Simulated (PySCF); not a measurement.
Precursor series metal swap MX4 CH3. Isolated molecules, 0 K electronic values unless said otherwise. One relaxed conformer stands for each flexible species; it need not be the lowest. In the def2 sets, heavy atoms carry core potentials. All members: neutral, multiplicity 1. Level: TPSSh-D3(BJ)/def2-TZVP // TPSS-D3(BJ)/def2-SVP (PySCF), beside PBE-D3(BJ)/def2-TZVP // TPSS-D3(BJ)/def2-SVP (PySCF) at the same geometries.  Orbital energies are measured against the vacuum level.

```
species          HOMO, PBE (eV)  HOMO, TPSSh-D3(BJ) (eV)
---------------  --------------  -----------------------
[Mo(=O)2(CH3)2]           -7.26                    -7.87
[W(=O)2(CH3)2]            -7.23                    -7.93
[Ta(=O)(CH3)3]            -6.75                    -7.38
[Nb(=O)(CH3)3]            -6.72                 withheld
[Zr(CH3)4]                -6.11                    -6.72
[Hf(CH3)4]                -6.08                    -6.70
```

Fit y = a + b·x, y being the HOMO at the first level, to the 5 complete rows by least squares, with x = the PBE value in eV. Give a, b and the rms residual, and predict the withheld value.

Means of the 5 rows: x̄ = -6.686, ȳ = -7.32 eV. Σ(x − x̄)² = 1.3285 and Σ(x − x̄)(y − ȳ) = 1.3727, so b = 1.033 and a = ȳ − b·x̄ = -0.413 eV. The rms residual is 0.029 eV. At x = -6.72 the line gives -7.35 eV. The run for [Nb(=O)(CH3)3] gave -7.35 eV, so the line is off by 0.00 eV, within twice the rms residual.

Codes: PySCF.
